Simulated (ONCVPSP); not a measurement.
## polonium, ONCV: configuration errors across variants

ONCVPSP 4.0.1 input, shortened (lines: element, Z, core and valence counts, functional; n l f; lmax; l rc ep ncon nbas qcut; lloc lpopt rc5 dvloc0; l nproj debl; icmod fcfact rcfact), LDA (Perdew-Wang 92), fully relativistic:

```
  Po 84.00   10    5  -001012      upf
    1    0    2.00
    2    0    2.00
    2    1    6.00
    3    0    2.00
    3    1    6.00
    3    2   10.00
    4    0    2.00
    4    1    6.00
    4    2   10.00
    4    3   14.00
    5    0    2.00
    5    1    6.00
    5    2   10.00
    6    0    2.00
    6    1    3.00
    2
    0    1.05    0.00    4    8    8.90
    1    1.25    0.00    4    7    8.50
    2    1.70    0.00    4    8    7.50
    4    5    0.90    1.00
    0    2    3.60
    1    2    1.00
    2    1    2.80
    3    4.25    1.35
```

Open shells are filled in proportion to 2j + 1.

All-electron excitation energies from the reference (eV): (1) 5s2 5p6 5d10 6s2 6p4 -9.611; (2) 5s2 5p6 5d10 6s2 6p2 17.486; (3) 5s2 5p6 5d10 6s2 6p1 43.597; (4) 5s2 5p5 5d10 6s2 6p4 106.091.

A true bound ghost makes a file unfit for plane-wave use even where its test errors are small: the radial tests pick states by their node count and pass the ghost by.

Errors AE − PS in meV (a dash: test not solved or not reliable):

```tsv
change	(1)	(2)	(3)	(4)	bound ghosts	GHOST(+) flags above zero
base	-0.6	+0.6	+0.6	-66	none	s, p3/2
local potential polynomial inside 0.90 bohr (lpopt 5, dvloc0 -2.5 Ha)	-0.5	+1.0	+3.5	–	s	p3/2
local potential polynomial inside 0.90 bohr (lpopt 5, dvloc0 -1 Ha)	-0.6	+0.6	+0.7	-63	none	s, p3/2
local potential polynomial inside 0.90 bohr (lpopt 5, dvloc0 0.5 Ha)	-0.6	+0.6	+0.6	-65	none	s, p3/2
local potential polynomial inside 0.90 bohr (lpopt 5, dvloc0 2.5 Ha)	-0.6	+0.6	+0.6	-66	none	s
local potential polynomial inside 0.90 bohr (lpopt 5, dvloc0 6 Ha)	-0.6	+0.6	+0.5	-68	none	s
local potential polynomial inside 0.90 bohr (lpopt 5, dvloc0 7.5 Ha)	-0.6	+0.6	+0.5	-69	none	s
local potential polynomial inside 0.90 bohr (lpopt 5, dvloc0 9 Ha)	-0.6	+0.6	+0.5	-70	none	s
```

Give the same row for: local potential polynomial inside 0.90 bohr (lpopt 5, dvloc0 4.5 Ha).

-0.6, +0.6, +0.5, -67; bound ghosts: none; GHOST(+) flags above zero: s.

Run times: 9 timed runs behind this took 16 to 19 s of wall time each (median 17 s), on one thread (processor not recorded).
